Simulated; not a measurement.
**Molecular dynamics of Si₁₆H₅F**

The input (input.yaml):

```yaml
accuracy: low
crystal:
  lattice:
    - [7.67918, 0.0, 0.0]
    - [3.83959, 6.650365, 0.0]
    - [0.0, 0.0, 19.418765]
  atoms:
    - { symbol: H, position: [0.1666667, 0.1666667, 0.0514966] }
    - { symbol: H, position: [0.6666667, 0.1666667, 0.0514966] }
    - { symbol: H, position: [0.1666667, 0.6666667, 0.0514966] }
    - { symbol: H, position: [0.6666667, 0.6666667, 0.0514966] }
    - { symbol: Si, position: [0.1666667, 0.1666667, 0.1287415] }
    - { symbol: Si, position: [0.6666667, 0.1666667, 0.1287415] }
    - { symbol: Si, position: [0.1666667, 0.6666667, 0.1287415] }
    - { symbol: Si, position: [0.6666667, 0.6666667, 0.1287415] }
    - { symbol: Si, position: [-0.1666667, 0.3333333, 0.1691021] }
    - { symbol: Si, position: [0.3333333, 0.3333333, 0.1691021] }
    - { symbol: Si, position: [-0.1666667, 0.8333333, 0.1691021] }
    - { symbol: Si, position: [0.3333333, 0.8333333, 0.1691021] }
    - { symbol: Si, position: [-0.1666667, 0.3333333, 0.2901838] }
    - { symbol: Si, position: [0.3333333, 0.3333333, 0.2901838] }
    - { symbol: Si, position: [-0.1666667, 0.8333333, 0.2901838] }
    - { symbol: Si, position: [0.3333333, 0.8333333, 0.2901838] }
    - { symbol: Si, position: [0.0, 0.0, 0.3305444] }
    - { symbol: Si, position: [0.5, 0.0, 0.3305444] }
    - { symbol: Si, position: [0.0, 0.5, 0.3305444] }
    - { symbol: Si, position: [0.5, 0.5, 0.3305444] }
    - { symbol: F, position: [0.9062277, 0.6799292, 0.5729338] }
    - { symbol: H, position: [0.7794166, 0.7295056, 0.5935325] }
basis:
  ecutwfc: 420.0
kpoints:
  mp_grid: { grid: [2, 2, 1] }
hamiltonian:
  xc: lda
  pseudopotentials: { kind: paw, paw: { folder: soft_1 } }
scf:
  occupations: { method: fermi_dirac, width: 0.02 }
  lower_state_search: "off"
md:
  timestep: 0.5
  n_steps: 210
  ensemble: nve
  initial_velocities: zero
  seed: 184558
  initial_site_velocities:
    - { site: 20, velocity: [0.0, 0.0, -0.009821] }
    - { site: 21, velocity: [0.0, 0.0, -0.009821] }
  constraints: [{ sites: [0, 1, 2, 3, 4, 5, 6, 7] }]
```

Launched with:

```bash
$ dft run input.yaml --threads 1 --pin off --max-ram 3072MiB --backend cpu --events-out ev --progress --plain --runs-dir out
```

It starts from an unrelaxed structure (largest force component 0.93 eV/Å).

Output, in part (step lines):

```
md step     0: t =     0.00 fs  T =    55.3 K  F+E_penalty+E_count = -10601.90780521 eV  E_kin = 0.099998 eV  conserved = -10601.80780771 eV  (21 SCF iters)
md step     1: t =     0.50 fs  T =    55.5 K  F+E_penalty+E_count = -10601.90828643 eV  E_kin = 0.100473 eV  conserved = -10601.80781322 eV  (6 SCF iters)
md step     2: t =     1.00 fs  T =    56.2 K  F+E_penalty+E_count = -10601.90950917 eV  E_kin = 0.101682 eV  conserved = -10601.80782705 eV  (8 SCF iters)
md step     3: t =     1.50 fs  T =    57.1 K  F+E_penalty+E_count = -10601.91125898 eV  E_kin = 0.103416 eV  conserved = -10601.80784252 eV  (9 SCF iters)
md step     4: t =     2.00 fs  T =    58.3 K  F+E_penalty+E_count = -10601.91329733 eV  E_kin = 0.105446 eV  conserved = -10601.80785182 eV  (9 SCF iters)
md step     5: t =     2.50 fs  T =    59.5 K  F+E_penalty+E_count = -10601.91548284 eV  E_kin = 0.107633 eV  conserved = -10601.80784995 eV  (3 SCF iters)
md step     6: t =     3.00 fs  T =    60.8 K  F+E_penalty+E_count = -10601.91784705 eV  E_kin = 0.110009 eV  conserved = -10601.80783779 eV  (2 SCF iters)
md step     7: t =     3.50 fs  T =    62.3 K  F+E_penalty+E_count = -10601.92057952 eV  E_kin = 0.112757 eV  conserved = -10601.80782215 eV  (3 SCF iters)
[... lines left out ...]
md step   210: t =   105.00 fs  T =   217.4 K  F+E_penalty+E_count = -10602.20122956 eV  E_kin = 0.393383 eV  conserved = -10601.80784652 eV  (9 SCF iters)
```

The steps, from the saved trajectory:

```tsv
time (fs)	T (K)	potential energy less start (eV)	conserved less start (meV/atom)
0	55	0.000	0.00
3.5	62	-0.013	0.00
7	81	-0.047	0.00
10.5	108	-0.095	0.00
14	136	-0.147	0.00
17.5	162	-0.193	0.00
21	181	-0.227	0.00
24.5	192	-0.248	0.00
28	197	-0.256	0.00
31.5	196	-0.254	0.00
35	192	-0.248	0.00
38.5	189	-0.243	0.00
42	189	-0.242	0.00
45.5	193	-0.248	0.00
49	199	-0.260	0.00
52.5	206	-0.273	0.00
56	213	-0.286	0.00
59.5	218	-0.294	0.00
63	220	-0.298	0.00
66.5	219	-0.297	0.00
70	218	-0.294	0.00
73.5	217	-0.293	0.00
77	220	-0.298	0.00
80.5	228	-0.312	0.00
84	239	-0.332	0.00
87.5	251	-0.355	0.00
91	260	-0.371	0.00
94.5	262	-0.373	0.00
98	254	-0.360	0.00
101.5	238	-0.331	0.00
105	217	-0.293	0.00
```

The run went to its last step. The conserved energy stayed within 0.0043 meV per atom of its start (net change -0.0018 meV per atom), so the integration is sound. A run of 0.1 ps of so small a system gives no equilibrium averages. Limits of this set-up: slab without dipole correction, no dispersion correction for a molecule that may bind weakly, PAW files made for another functional, low accuracy level.

Mean squared displacements from the first frame to the last: H 0.81 Å², Si 0.06 Å², F 1.09 Å².

Last frame:

```xyz
22
Lattice="7.6792 0.0000 0.0000 3.8396 6.6504 0.0000 0.0000 0.0000 19.4188" Properties=species:S:1:pos:R:3
H 1.920 1.108 1.000
H 5.759 1.108 1.000
H 3.840 4.434 1.000
H 7.679 4.434 1.000
Si 1.920 1.108 2.500
Si 5.759 1.108 2.500
Si 3.840 4.434 2.500
Si 7.679 4.434 2.500
Si 0.002 2.216 3.114
Si 3.837 2.221 3.114
Si 1.926 5.539 3.113
Si 5.754 5.541 3.106
Si -0.011 2.219 5.471
Si 3.851 2.197 5.465
Si 1.903 5.557 5.465
Si 5.777 5.543 5.452
Si 0.005 -0.007 5.973
Si 3.835 -0.002 6.110
Si 1.926 3.326 5.939
Si 5.753 3.332 6.033
F 9.561 4.522 10.079
H 8.912 4.881 9.521
```

Time of the run: 20 min on 1 thread of Arm Neoverse V2, with other jobs on the host, peak memory 0.96 GiB.
